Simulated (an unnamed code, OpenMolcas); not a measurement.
How basis sets differ on CH8BNSi (SMILES BN(C)[SiH3])

CH8BNSi has 12 atoms, charge 0, and is taken as a singlet. As SMILES, `BN(C)[SiH3]`. Geometry: relaxed at PBE0-D4/def2-TZVP.

Quantity: the HOMO–LUMO gap, in eV. The values are calculated.

```json
{"level": "HF/ANO-R0 (sfX2C)", "kind": "Hartree–Fock", "program": "OpenMolcas", "value (eV)": "15.01"}
{"level": "HF/ANO-RCC-MB (DKH2)", "kind": "Hartree–Fock", "program": "OpenMolcas", "value (eV)": "16.24"}
{"level": "HF/STO-3G", "kind": "Hartree–Fock", "program": "unnamed code", "value (eV)": "17.86", "CPU time": "0.35 s"}
{"level": "HF/3-21G", "kind": "Hartree–Fock", "program": "OpenMolcas", "value (eV)": "15.14"}
{"level": "HF/6-31G (RICD fitting)", "kind": "Hartree–Fock", "program": "OpenMolcas", "value (eV)": "14.76"}
{"level": "HF/6-31G* (spherical functions)", "kind": "Hartree–Fock", "program": "unnamed code", "value (eV)": "14.93", "CPU time": "2.2 s"}
```

The values span 14.76 to 17.86 eV. A Hartree–Fock LUMO above zero doesn't converge with the basis: it sinks as sets grow more diffuse. Orbital gaps aren't excitation energies. Times are those of the runs behind each value, whatever else they computed, on shared processors of several kinds: orders of magnitude only.

Hardware for the timed runs behind this: one thread of various AMD EPYC, Arm Neoverse and Intel Xeon processors. The hosts were shared, and the unnamed code was a development build.
